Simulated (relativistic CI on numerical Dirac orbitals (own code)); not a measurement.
# Mt90+: computed level list

These numbers are calculated, not measured: Dirac-Coulomb-Breit CI, orbitals from a KLI potential per configuration, QED by a radiative potential, unscaled Slater integrals (own radial code, finite nucleus).

CI space (outside the closed core [Ne]): 3s²3p⁶3d, 3s²3p⁵3d², 3s3p⁶3d², 3s²3p⁶4s, 3s²3p⁶4p, 3s²3p⁶4d, 3s²3p⁵3d4s, 3s²3p⁶4f, 3s²3p⁵3d4p, 3s²3p⁵3d4d, 3s²3p⁵3d4f, 3s²3p⁶5s, 3s3p⁶3d4s, 3s²3p⁶5p, 3s²3p⁶5d, 3s²3p⁶5f, 3s²3p⁶5g, 3s3p⁶3d4p, 3p⁶3d²4p, 3s3p⁶4s², 3s3p⁶3d4d, 3p⁶3d³, 3p⁵3d⁴, 3p⁵3d³4s, 3p⁶3d²4s, 3p⁵3d²4s². Double excitations out of closed p, d and f shells are left out; levels of such configurations are missing from the list, as are those of other unlisted configurations, and high levels can miss mixing partners. These lack a partner that the ground configuration has and come out too high: 3s²3p⁵3d4p, 3s²3p⁵3d4d, 3s²3p⁵3d4f.

The lowest level is 3s²3p⁶3d ²D3/2, with 100 % of that term; Hund's rules for 3s²3p⁶3d give ²D with J = 3/2, in agreement.

```
No.  Configuration  Term     J  E (10³ cm⁻¹)    %  Next component (%)  Landé g
  1       3s²3p⁶3d    ²D   3/2           0.0  100                        0.768
  2     3p⁵3d²(3F)   ⁴D°   3/2        3444.6   32              28 ⁴F°    0.908
  3     3p⁵3d²(3F)   ⁴D°   1/2        3518.2   73              24 ²P°    0.189
  4     3p⁵3d²(3F)   ⁴F°   5/2        3534.3   31              24 ²D°    0.972
  5     3p⁵3d²(3F)   ²G°   7/2        3539.1   36              28 ²F°    0.995
  6       3s²3p⁶3d    ²D   5/2        3734.2  100                        1.171
  7     3p⁵3d²(1S)   ²P°   3/2        3896.4   38              17 ²D°    1.287
  8     3p⁵3d²(3F)   ⁴D°   5/2        7088.6   48              24 ²F°    1.210
  9     3p⁵3d²(3F)   ⁴G°   9/2        7121.4   69              22 ²G°    1.142
 10     3p⁵3d²(3F)   ⁴F°   7/2        7183.7   49              23 ⁴D°    1.197
 11     3p⁵3d²(3F)   ⁴D°   3/2        7251.2   49              32 ²D°    1.082
 12     3p⁵3d²(1G)   ²H°  11/2        7251.6   77              23 ⁴G°    1.102
 13     3p⁵3d²(3P)   ⁴P°   5/2        7264.1   40              29 ²F°    1.202
 14     3p⁵3d²(3F)   ²G°   7/2        7287.0   42              29 ²F°    1.075
 15     3p⁵3d²(3P)   ²S°   1/2        7396.8   37              28 ⁴P°    1.590
 16     3p⁵3d²(1G)   ²G°   7/2        7443.6   36              35 ²F°    1.084
 17     3p⁵3d²(3P)   ⁴D°   5/2        7473.0   51              38 ²D°    1.238
 18     3p⁵3d²(1G)   ²G°   9/2        7496.4   66              21 ²H°    1.068
 19     3p⁵3d²(3P)   ⁴S°   3/2        7533.0   39              28 ²D°    1.454
 20     3p⁵3d²(3F)   ²D°   3/2        7774.1   49              22 ⁴F°    0.860
 21     3p⁵3d²(1G)   ²F°   5/2        7832.7   80              13 ²D°    0.875
 22     3p⁵3d²(3P)   ²P°   1/2        7906.9   73              21 ⁴D°    0.598
 23     3p⁵3d²(3F)   ⁴G°  11/2       10833.7   77              23 ²H°    1.202
 24     3p⁵3d²(1D)   ²D°   5/2       10963.6   53              19 ²F°    1.186
 25     3p⁵3d²(3F)   ⁴F°   9/2       10980.9   53              40 ²G°    1.187
 26     3p⁵3d²(1D)   ²F°   7/2       11038.6   51              41 ⁴D°    1.216
 27     3p⁵3d²(1D)   ²P°   1/2       11145.9   60              26 ²S°    1.065
 28     3p⁵3d²(3F)   ²F°   7/2       11321.2   48              32 ⁴D°    1.165
 29     3p⁵3d²(1S)   ²P°   3/2       11459.9   50              27 ²D°    1.253
 30     3p⁵3d²(3F)   ²D°   5/2       11592.1   59              16 ²F°    1.147
 31     3p⁵3d²(1S)   ²P°   3/2       11613.4   62              13 ²D°    1.255
 32     3p⁵3d²(3F)   ⁴G°   5/2       23542.5   48              39 ²F°    0.733
 33     3p⁵3d²(1S)   ²P°   1/2       24154.0   53              34 ⁴D°    0.617
 34     3p⁵3d²(3F)   ²D°   3/2       24197.0   47              29 ⁴F°    0.789
 35      3s3d²(3F)    ⁴F   3/2       26886.7   71               25 ²D    0.510
 36      3s3d²(3F)    ⁴F   5/2       27024.0   34               33 ²F    1.011
 37     3p⁵3d²(3F)   ⁴G°   7/2       27182.8   50              22 ²G°    0.988
 38      3s²3p⁵3d²   ²D°   5/2       27216.7   24              23 ⁴F°    1.033
 39     3p⁵3d²(3P)   ⁴D°   3/2       27300.6   40              26 ²D°    1.125
 40      3s3d²(3P)    ⁴P   1/2       27318.0   45               37 ²S    2.022
 41     3p⁵3d²(3P)   ⁴P°   1/2       27349.2   49              28 ⁴D°    1.752
 42     3p⁵3d²(1G)   ²H°   9/2       27357.6   57              31 ²G°    0.981
 43     3p⁵3d²(3F)   ²D°   5/2       27751.3   32              26 ⁴D°    1.117
 44     3p⁵3d²(1G)   ²F°   7/2       27805.3   53              29 ²G°    1.074
 45     3p⁵3d²(3P)   ²P°   3/2       27893.6   38              22 ⁴D°    1.307
```

Energies count from the lowest computed level; ° marks odd parity. Percentages are summed over parent terms; the parents shown are those of the largest component, closed shells are left out there.

The mean weight of the leading LS term, summed over parents, in these 45 levels is 53 %, and that of the leading jj configuration (from the same eigenvectors) 100 %, so jj coupling describes them better and the LS labels are nominal.

At this charge energies of transitions that change n are usually good to better than 1 %, and those within a shell (Δn = 0) to a few per cent.

LS names give the leading component of a level, which can be under half, so a name can repeat, a term be missing and a line seem to break the LS rules.

Time and hardware: the calculation behind this took 2 s (wall time) on one thread of Intel Xeon Platinum 8488C (Sapphire Rapids). The host was shared, so the time is rough.
